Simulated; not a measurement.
Program: an electronic-structure code.

Input:

```yaml
crystal:
  periodic: [false, false, false]
  atoms:
    - { symbol: Hf, position_ang: [-0.158465, -0.010954, -1.115783] }
    - { symbol: "N", position_ang: [0.187948, 0.012773, 1.323669] }
    - { symbol: F, position_ang: [-0.429313, -0.029588, -3.030916] }
    - { symbol: F, position_ang: [-1.505692, -1.296533, -0.56658] }
    - { symbol: F, position_ang: [-0.520221, 1.858502, -0.73658] }
    - { symbol: H, position_ang: [0.991965, 0.591582, 1.605911] }
    - { symbol: F, position_ang: [1.694159, -0.584691, -1.027141] }
    - { symbol: H, position_ang: [0.363661, -0.925671, 1.710359] }
    - { symbol: H, position_ang: [-0.62404, 0.384481, 1.83706] }
basis:
  gaussian: { orbitals: def2-SVP }
hamiltonian:
  xc: revpbe
  dispersion: d4
neb:
  order_check: false
  images: 7
  f_tol: 0.05
  max_iterations: 8
  optimiser: lbfgs
  climbing: immediate
  final_atoms:
    - { symbol: Hf, position_ang: [-0.2408026, 0.47813904, -0.99532393] }
    - { symbol: "N", position_ang: [0.28717334, -0.57014628, 1.18652441] }
    - { symbol: F, position_ang: [0.01942022, -1.36233438, -1.55663931] }
    - { symbol: F, position_ang: [-1.87168242, 0.88115603, -0.0217178] }
    - { symbol: F, position_ang: [-0.65290314, 1.29590481, -2.69872104] }
    - { symbol: H, position_ang: [1.12270921, -0.15933645, 1.62717765] }
    - { symbol: F, position_ang: [1.34681066, 1.48524221, -0.51026272] }
    - { symbol: H, position_ang: [0.46939214, -1.58052407, 1.1027838] }
  initial_path: idpp
```

Command:

```bash
$ dft run input.yaml --threads 2 --pin off --max-ram 3072MiB --backend cpu --events-out ev --progress --plain --runs-dir out
```

**Question.** What happens when this is run?

**Answer.** The input was rejected before any iteration.

```
Error: invalid value for `neb.final_atoms`: lists 8 atoms but crystal.atoms has 9 — the final endpoint must contain the same atoms in the same order
```

Timing: the revPBE-D4/def2-SVP path search behind this (9 atoms in its input) lasted 0.03 s of wall time on 2 threads of Intel Xeon Platinum 8488C (Sapphire Rapids). The host was shared, so the time is rough. The program was a development build.
